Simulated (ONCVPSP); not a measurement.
## Pseudopotential generation for Ra (Z = 88): ONCV, Wu-Cohen, scalar-relativistic.

Input for ONCVPSP 4.0.1:

```
# ATOM AND REFERENCE CONFIGURATION
# atsym  z   nc   nv     iexc    psfile
  Ra 88.00   15    1  -118130      upf
#
#   n    l    f
    1    0    2.00
    2    0    2.00
    2    1    6.00
    3    0    2.00
    3    1    6.00
    3    2   10.00
    4    0    2.00
    4    1    6.00
    4    2   10.00
    4    3   14.00
    5    0    2.00
    5    1    6.00
    5    2   10.00
    6    0    2.00
    6    1    6.00
    7    0    1.00
#
# PSEUDOPOTENTIAL AND OPTIMIZATION
# lmax
    2
#
#   l,   rc,      ep,       ncon, nbas, qcut
    0    3.40    0.00    4    8    2.00
    1    2.95    0.12    4    7    3.20
    2    3.55    0.05    4    7    2.50
#
# LOCAL POTENTIAL
# lloc, lpopt,  rc(5),   dvloc0
    1    5    2.95    0.00
#
# VANDERBILT-KLEINMAN-BYLANDER PROJECTORs
# l, nproj, debl
    0    2    1.10
    1    0    1.70
    2    1    1.70
#
# MODEL CORE CHARGE
# icmod, fcfact, rcfact
    3    5.00    1.70
#
# LOG DERIVATIVE ANALYSIS
# epsh1, epsh2, depsh
   -2.00    5.00    0.02
#
# OUTPUT GRID
# rlmax, drl
    6.00    0.01
#
# TEST CONFIGURATIONS
# ncnf
    4
# nvcnf
#   n    l    f
    1
    7    0    2.00
#
    1
    7    0    1.50
#
    2
    7    0    1.00
    7    1    1.00
#
    2
    7    0    1.50
    6    2    0.50
#
```

Command:

```bash
oncvpsp.x < Ra.dat > Ra.out
```

Output (shortened: citation, most of the input echo, consistency checks and plot data are left out):

```
ONCVPSP  (Optimized Norm-Conservinng Vanderbilt PSeudopotential)
scalar-relativistic version 4.0.1

#   n    l    f        energy (Ha)
    1    0    2.00    -3.8308127E+03
    2    0    2.00    -7.0417198E+02
    2    1    6.00    -5.9312221E+02
    3    0    2.00    -1.7482598E+02
    3    1    6.00    -1.4364497E+02
    3    2   10.00    -1.1479000E+02
    4    0    2.00    -4.3044449E+01
    4    1    6.00    -3.2846712E+01
    4    2   10.00    -2.1976267E+01
    4    3   14.00    -1.0226901E+01
    5    0    2.00    -9.1212686E+00
    5    1    6.00    -6.0755381E+00
    5    2   10.00    -2.7525831E+00
    6    0    2.00    -1.4963710E+00
    6    1    6.00    -8.1725962E-01
    7    0    1.00    -2.8115263E-01

Reference configufation results
  iterations    24
  all-electron total energy (Ha)   -2.49725931D+04

Begin loop to  construct optimized pseudo wave functions
and semi-local pseudopoentials for all angular momenta

   Wellstate for l =  0  n =  9
     eigenvalue =   0.8188
     asymptotic potential =   1.3188
     half-point radius =  6.7833

Calculating optimized projector #   1

 for l=   0

    Fraction of norm inside rc  0.265038
    Optimizing pswf for qcut=   2.00 a_B^-1,  ecut=   2.01 Ha
    Residual kinetic energy error=  2.91D-04 Ha
 ERROR pspot:  first pseudo wave function has node,          program will stop
 ERROR pspot: try changing psp parameters for this l
```

The run stopped because the optimised pseudo-wave of the first projector has a node, so the radial equation cannot be inverted for a potential.

The run took about 0.39 s on one core of a shared server CPU.
